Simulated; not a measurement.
The cadmium ion Cd3+, configuration [Kr] 4d9.

Calculated with a radial shooting solver on a logarithmic mesh with Libxc functionals: scalar-relativistic Kohn-Sham, PBE, spin-polarised, spherical densities, point nucleus; open shells are filled with parallel spins first (spin-orbit coupling, left out, can overturn this in heavy ions).

Energy parts (eV):
total: -152174.079
kinetic: 158354.504
electron-nucleus: -366342.172
Hartree: 59984.032
exchange-correlation: -4170.443

Orbitals (lengths in bohr, moments of r in powers of bohr; r(max) is where P^2 peaks; r(90%) holds 90 % of the orbital's charge):
orbital  occ.  eigenvalue (eV)   r(max)  r(90%)      <r^4>
1s down     1        -26562.01  0.01968  0.0546  4.064e-06
1s up       1        -26562.01  0.01968  0.0546  4.064e-06
2s up       1        -3974.317   0.1112   0.203  0.0007173
2s down     1        -3974.098   0.1112   0.203  0.0007172
2p up       3        -3569.750  0.08899   0.187  0.0005148
2p down     3        -3569.583  0.08898   0.187  0.0005148
3s up       1        -770.0674   0.3238   0.527    0.03299
3s down     1        -769.9609   0.3239   0.527    0.03297
3p up       3        -637.3760   0.3171   0.537    0.03516
3p down     3        -637.2535   0.3171   0.537    0.03514
3d up       5        -429.7895   0.2658   0.529    0.03311
3d down     5        -429.5955   0.2658   0.529    0.03307
4s up       1        -141.8311   0.7948    1.27      1.126
4s down     1        -141.0145   0.7944    1.27      1.125
4p up       3        -102.6706   0.8440    1.40      1.670
4p down     3        -101.8363   0.8436    1.40      1.672
4d up       5         -46.2070   0.9683    1.86      5.132
4d down     4         -45.4077   0.9682    1.86      5.236

The highest occupied level is 4d down at -45.408 eV. Spin moment in Bohr magnetons: 1. Summed over all electrons, <r^2> = 25.87 bohr^2, which gives a Langevin (diamagnetic) susceptibility term of -20.5 x 10^-6 cm^3/mol. For comparison, the ionisation energy in NIST's Atomic Spectra Database is 51 eV (theoretical). In exact Kohn-Sham theory the highest level is minus the ionisation energy, but local and semilocal functionals leave it too shallow, through self-interaction and a potential that decays too fast; potentials with the right tail come closer. The density falls to 0.001 e/bohr^3 at r = 3.03 bohr.

Run time: the calculation behind this needed 0.21 s of wall time on one thread (processor not recorded).
